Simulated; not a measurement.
Program: an electronic-structure code. Geometries: PBE0-D4/def2-TZVP. ΔE: electronic, gas phase. CCSD(T)/CBS is the MP2 limit (def2-TZVPP, def2-QZVPP) plus CCSD(T) − MP2 in def2-TZVPP, frozen cores. This one scheme is used for every species. DFT in def2-TZVPP. B3LYP here is the variant with VWN-RPA as its local correlation; programs differ in this. One conformer a species, not always the lowest.

`N[SiH2][SiH](F)S` + CH₄ → `C[SiH](F)[SiH2]N` + H₂S  (formal exchange of groups at the Si–S bond)

CCSD(T)/CBS gives +0.77 eV.

(1) Another level gave +0.80 eV. Which?
A. CCSD/def2-TZVPP
B. B3LYP-D4/def2-TZVPP
C. PBE-D4/def2-TZVPP
D. B3LYP/def2-TZVPP

Largest T1 diagnostic among the species: 0.012.

Answers

(1) B. B3LYP-D4 0.80, B3LYP 0.75, PBE-D4 0.85, CCSD/def2-TZVPP 0.71 eV.

In def2-TZVPP, CCSD(T) changes the Hartree–Fock value by +0.07 eV (the triples alone add +0.03 eV) and MP2 changes it by +0.13 eV. The D4 term adds +0.05 eV with B3LYP and +0.02 eV with PBE0; it sums over pairs of atoms, weighted by their polarisabilities, and B3LYP, whose exchange is more repulsive, gets the larger term.

CCSD(T)/CBS has its own doubt, a few kJ/mol and more with outer-core shells, so smaller differences from it don't rank the levels.

Wall-clock times of runs on species here (3 to 13 atoms): PBE-D4/def2-TZVPP single point (4 runs), 0.2 to 3.3 s each; CCSD(T)/def2-TZVPP single point (4 runs), 0.3 s to 4.4 min each. They ran on 2 to 4 threads of Arm Neoverse V1 (where recorded). Some hosts were shared, and the program was a development build.
